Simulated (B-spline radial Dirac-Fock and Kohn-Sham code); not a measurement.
# Am: M5-N45N45 lines in intermediate coupling

System: the Am atom, 1s2 2s2 2p6 3s2 3p6 3d10 4s2 4p6 4d10 4f14 5s2 5p6 5d10 5f7 6s2 6p6 7s2.

The computed values come from a B-spline atomic structure program: ΔSCF Dirac-Fock with Breit, self-energy and vacuum polarisation, finite nucleus, configuration average. The two-hole levels come from diagonalising the Coulomb interaction among the jj configurations; intensities are independent-particle Coulomb rates. Kinetic energies are from the vacuum level. The model has no electron correlation. Open outer shells are spectators and are not coupled to the holes.

| kinetic energy (eV) | J | leading jj holes (weight) | leading LS term (weight) | intensity (%) |
| --- | --- | --- | --- | --- |
| 2069.3 | 0 | N4N4 (0.99) | ³P0 (0.52) | 0.2 |
| 2081.8 | 2 | N4N4 (1.00) | ³F2 (0.62) | 0.5 |
| 2127.3 | 4 | N4N5 (1.00) | ¹G4 (0.85) | 21.5 |
| 2128.1 | 1 | N4N5 (1.00) | ³P1 (1.00) | 6.4 |
| 2130.3 | 2 | N4N5 (1.00) | ³P2 (0.51) | 9.9 |
| 2135.2 | 3 | N4N5 (1.00) | ³F3 (1.00) | 10.4 |
| 2169.9 | 0 | N5N5 (0.99) | ¹S0 (0.52) | 5.6 |
| 2180.2 | 2 | N5N5 (1.00) | ¹D2 (0.49) | 18.9 |
| 2184.6 | 4 | N5N5 (1.00) | ³F4 (0.85) | 26.7 |

The strongest line, by its leading LS label ³F4, lies at 2184.6 eV. The mean weight of the leading component is 1.00 in jj and 0.71 in LS coupling, so jj labels describe these levels better.
